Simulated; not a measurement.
Coupled-cluster diagnostics for Al₄B₂.

Geometry of the singlet (B3LYP-D4/def2-SVP):

```xyz
6

B    -0.670   -0.726   -1.103
B     1.181    1.057    1.909
Al    0.758    2.926    1.385
Al   -2.069   -1.960   -0.300
Al    0.678   -1.886   -2.079
Al    0.123    0.590    0.188
```

Correlated methods freeze 22 core orbitals. The geometry of the singlet was relaxed on an unsound state (restricted singlet, unstable towards broken spin symmetry at other levels and untested here). Another isomer (singlet) lies 3.40 eV lower at PBE0-D4/def2-TZVP; other spin states weren't run for this one.

Estimate the CCSD(T) correlation energy, the shares of MP2 and (T), T1 and the reference's ⟨S²⟩ for: charge 0, singlet, own geometry in def2-TZVPP; and the rough time on 4 threads of INTEL XEON PLATINUM 8581C on a shared host.


```json
{"state": "charge 0, singlet, own geometry", "basis": "def2-TZVPP", "correlation (eV)": "-15.728", "MP2 share (%)": "81.0", "(T) share (%)": "10.9", "T1": "0.157", "⟨S²⟩ (pure)": "0.00 (0.00)", "wall time": "58 s", "remarks": "flagged by the program, large T1 (0.157), restricted SCF unstable"}
```
Customary marks for T1 are 0.02 (closed shells), 0.045 (open shells) and about 0.05 (3d metals). T1 exceeds 0.02 in 1 of 1 rows and 0.045 in 1; the higher it lies, the less the single-reference result can be trusted.

Hardware: 4 threads of Intel Xeon Platinum 8581C. The machine was shared with other jobs. The program was a development build.
